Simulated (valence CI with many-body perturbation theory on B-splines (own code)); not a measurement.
# Ds⁷⁸⁺: calculated level list

Calculated by valence CI with perturbative core correlation (CI+MBPT): four valence electrons over a frozen Dirac-Fock core [Ar] 3d10, a basis of 11 s, 11 p, 9 d, 7 f, 5 g, 2 h, 1 i functions for each j, with the one-electron correlation potential Σ1, the two-electron term Σ2, the three-electron term Σ3, Breit, model QED; selected CI, second order for the rest (own B-spline code, finite nucleus).

No measured spectrum was set against this ion. As an estimate, large intervals hold to a few tenths of a per cent, small ones and those within an open d or f shell to about a per cent.

Levels 46 to 76 of 76, with energies above the lowest level, (4s^2 4p1/2^2) J=0. "Leading %" is the weight of the configuration and term that name the level; weights of strongly mixed levels are sums over their largest components and can fall short. In the jj column 3d3/2^4 stands for four electrons in 3d with j = 3/2.

| No. | Configuration | Term | J | E (eV) | Leading % | Second component | Leading jj |
| --- | --- | --- | --- | --- | --- | --- | --- |
| 46 | 4s.4p2.4d | 1F | 3 | 2215.4 | 27 | 22 % 4s.4p2.4d 3G | 4s 4p1/2 4p3/2 4d3/2 (99 %) |
| 47 | 4s.4p2.4d | 3D | 1 | 2217.3 | 24 | 14 % 4s.4p2.4d 3P | 4s 4p1/2 4p3/2 4d3/2 (99 %) |
| 48 | 4s.4p2.4d | 3D | 2 | 2220.1 | 31 | 17 % 4s.4p2.4d 5P | 4s 4p1/2 4p3/2 4d3/2 (96 %) |
| 49 | 4s.4p2.4d | 3D | 1 | 2221.2 | 36 | 22 % 4s.4p2.4d 5P | 4s 4p1/2 4p3/2 4d3/2 (99 %) |
| 50 | 4s.4p2.4d | 3F | 3 | 2221.3 | 25 | 23 % 4s.4p2.4d 3G | 4s 4p1/2 4p3/2 4d3/2 (99 %) |
| 51 | 4s.4p2.4d | 3D | 1 | 2244.1 | 36 | 26 % 4s.4p2.4d 1P | 4s 4p1/2 4p3/2 4d3/2 (99 %) |
| 52 | 4s.4p2.4d | 3F | 2 | 2246.2 | 30 | 18 % 4s.4p2.4d 1D | 4s 4p1/2 4p3/2 4d3/2 (91 %) |
| 53 | 4s.4p2.4d | 3P | 0 | 2248.7 | 68 | 16 % 4s.4p2.4d 1S | 4s 4p1/2 4p3/2 4d3/2 (84 %) |
| 54 | 4s2.4d2 | 3F | 2 | 2319.5 | 62 | 24 % 4s2.4d2 1D | 4s^2 4d3/2^2 (90 %) |
| 55 | 4s.4p2.4d | 5D | 4 | 2330.3 | 46 | 34 % 4s.4p2.4d 5F | 4s 4p1/2 4p3/2 4d5/2 (100 %) |
| 56 | 4s2.4d2 | 3P | 0 | 2336.2 | 57 | 33 % 4s2.4d2 1S | 4s^2 4d3/2^2 (90 %) |
| 57 | 4s.4p2.4d | 3G | 5 | 2348.6 | 64 | 35 % 4s.4p2.4d 5F | 4s 4p1/2 4p3/2 4d5/2 (99 %) |
| 58 | 4s.4p2.4d | 3P | 2 | 2349.4 | 35 | 17 % 4s.4p2.4d 5P | 4s 4p1/2 4p3/2 4d5/2 (98 %) |
| 59 | 4s.4p2.4d | 3F | 3 | 2358.8 | 39 | 28 % 4s.4p2.4d 5P | 4s 4p1/2 4p3/2 4d5/2 (98 %) |
| 60 | 4s.4p2.4d | 3D | 3 | 2366.1 | 62 | 10 % 4s.4p2.4d 5D | 4s 4p1/2 4p3/2 4d5/2 (98 %) |
| 61 | 4s.4p2.4d | 3P | 1 | 2368.3 | 33 | 29 % 4s.4p2.4d 3D | 4s 4p1/2 4p3/2 4d5/2 (98 %) |
| 62 | 4s.4p2.4d | 3F | 4 | 2370.6 | 39 | 37 % 4s.4p2.4d 1G | 4s 4p1/2 4p3/2 4d5/2 (96 %) |
| 63 | 4s.4p2.4d | 1D | 2 | 2372.6 | 33 | 16 % 4s.4p2.4d 3F | 4s 4p1/2 4p3/2 4d5/2 (97 %) |
| 64 | 4s.4p2.4d | 3D | 3 | 2377.7 | 42 | 25 % 4s.4p2.4d 3F | 4s 4p1/2 4p3/2 4d5/2 (98 %) |
| 65 | 4s.4p2.4d | 3F | 4 | 2381.1 | 60 | 23 % 4s.4p2.4d 3G | 4s 4p1/2 4p3/2 4d5/2 (95 %) |
| 66 | 4s.4p2.4d | 3D | 1 | 2383.1 | 37 | 24 % 4s.4p2.4d 1P | 4s 4p1/2 4p3/2 4d5/2 (97 %) |
| 67 | 4s.4p2.4d | 3S | 1 | 2393.8 | 29 | 17 % 4s.4p2.4d 3D | 4s 4p1/2 4p3/2 4d5/2 (97 %) |
| 68 | 4s.4p2.4d | 3P | 0 | 2394.2 | 53 | 41 % 4s.4p2.4d 1S | 4s 4p1/2 4p3/2 4d5/2 (96 %) |
| 69 | 4s.4p2.4d | 3D | 2 | 2396.1 | 39 | 26 % 4s.4p2.4d 1D | 4s 4p1/2 4p3/2 4d5/2 (95 %) |
| 70 | 4s.4p2.4d | 1F | 3 | 2397.8 | 46 | 26 % 4s.4p2.4d 3F | 4s 4p1/2 4p3/2 4d5/2 (95 %) |
| 71 | 4s.4p2.4d | 3P | 2 | 2400.7 | 44 | 17 % 4s.4p2.4d 3F | 4s 4p1/2 4p3/2 4d5/2 (97 %) |
| 72 | 4p3.4d | 3D° | 2 | 2417.3 | 29 | 18 % 4p3.4d 3F° | 4p1/2^2 4p3/2 4d3/2 (92 %) |
| 73 | 4p3.4d | 3P° | 0 | 2423.6 | 61 | 22 % 4p3.4d 5D° | 4p1/2^2 4p3/2 4d3/2 (93 %) |
| 74 | 4p3.4d | 3D° | 1 | 2428.4 | 35 | 27 % 4p3.4d 3P° | 4p1/2^2 4p3/2 4d3/2 (96 %) |
| 75 | 4p3.4d | 3F° | 3 | 2429.7 | 27 | 22 % 4p3.4d 3G° | 4p1/2^2 4p3/2 4d3/2 (97 %) |
| 76 | 4s2.4d2 | 3F | 3 | 2461.6 | 50 | 23 % 4s2.4p.4f 3F | 4s^2 4d3/2 4d5/2 (50 %) |

Run time: the run behind this needed 3 min of wall time on one thread of Arm Neoverse V2. The host was shared with other jobs, which can slow a run.
